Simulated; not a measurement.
Reactions of C₃H₃NSi (`C#C[SiH2]C#N`).

Isolated molecules relaxed with PBE0-D4/def2-TZVP; ΔE leaves out vibrations. CCSD(T)/CBS adds triple-zeta CCSD(T) − MP2 to the extrapolated MP2 energy (def2 sets, frozen cores). This one scheme is used for every species. Elements past krypton have def2 core potentials. For Sn outer-core shells are correlated without core-valence functions, which leaves a few kJ/mol of doubt a bond. Each species was taken in one conformer, which may not be the lowest.

(1) Order these by ΔE at CCSD(T)/CBS, lowest first. (Best estimate.)
A. `C#C[SiH2]C#N` + H₂S → `C#C[SiH2]S` + `C#N`
B. `C#C[SiH2]C#N` + H₂O → `C#C[SiH2]O` + `C#N`
C. `C#C[SiH2]C#N` + CH₃OH → `CO[SiH2]C#N` + `C#C`
D. `C#C[SiH2]C#N` + PH₃ → `C#C[SiH2]P` + `C#N`
E. `C#C[SiH2]C#N` + `[NH2][SnH2][OH]` → `C#C[O][SnH2][NH2]` + `N#C[SiH3]`
F. `C#C[SiH2]C#N` + H₂O → `N#CO` + `C#C[SiH3]`

Largest T1 diagnostic: 0.014, for `N#CO`.

## Answers

(1) C (-62.4 kJ/mol), B (-53.3 kJ/mol), A (-18.9 kJ/mol), D (+15.4 kJ/mol), E (+93.9 kJ/mol), F (+132.6 kJ/mol).

Wall-clock times of runs on species here: PBE0-D4/def2-TZVP vibrational analysis (15 runs), 0.8 s to 3.2 min each. They ran on 2 to 4 threads of various AMD EPYC and Arm Neoverse processors (where recorded). Some shared hosts; development build.
